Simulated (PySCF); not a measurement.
# Two-component Hartree-Fock for Th(72+) (thorium, charge +72)

Start: [Ar]. Calculated with PySCF 2.14 in an even-tempered Gaussian basis (17 s from 9.4 bohr⁻², ratio 2.6; 15 p from 12 bohr⁻², ratio 2.6; 5 d from 13 bohr⁻², ratio 2.8; 3 f from 190 bohr⁻², ratio 2.8): generalised Hartree-Fock with the X2C-1e Hamiltonian and a Gaussian nucleus; spin-orbit coupling (SO) screened by Boettger's factors.

```json
{"spinor shell": "1s1/2", "electrons": "2", "ε, screened SO (eV)": "-116412.1", "weight of nominal j (screened SO)": "1.000", "rms radius, screened SO (bohr)": "0.0158"}
{"spinor shell": "2s1/2", "electrons": "2", "ε, screened SO (eV)": "-26569.0", "weight of nominal j (screened SO)": "1.000", "rms radius, screened SO (bohr)": "0.0633"}
{"spinor shell": "2p1/2", "electrons": "2", "ε, screened SO (eV)": "-25846.9", "weight of nominal j (screened SO)": "1.000", "rms radius, screened SO (bohr)": "0.0531"}
{"spinor shell": "3s1/2", "electrons": "2", "ε, screened SO (eV)": "-10441.0", "weight of nominal j (screened SO)": "1.000", "rms radius, screened SO (bohr)": "0.154"}
{"spinor shell": "3p1/2", "electrons": "2", "ε, screened SO (eV)": "-10145.6", "weight of nominal j (screened SO)": "1.000", "rms radius, screened SO (bohr)": "0.145"}
{"spinor shell": "3p3/2", "electrons": "4", "ε, screened SO (eV)": "-9222.2", "weight of nominal j (screened SO)": "1.000", "rms radius, screened SO (bohr)": "0.161"}
```

**Question.** Where does 2p3/2 lie, and what is the 2p spin-orbit splitting (screened SO)?

**Answer.** At -22356.4 eV, 3490.5 eV above 2p1/2.

```
   quantity   screened SO
E (hartree)  -20278.59799
        M_J             0
       ⟨J²⟩         0.000
       ⟨L²⟩         0.139
       ⟨S²⟩         0.139
```

Breit and QED terms are absent; they matter most for the inner s and p1/2 levels.

Densities and radii are taken from the X2C orbitals without a picture-change correction, which distorts them close to the nucleus.
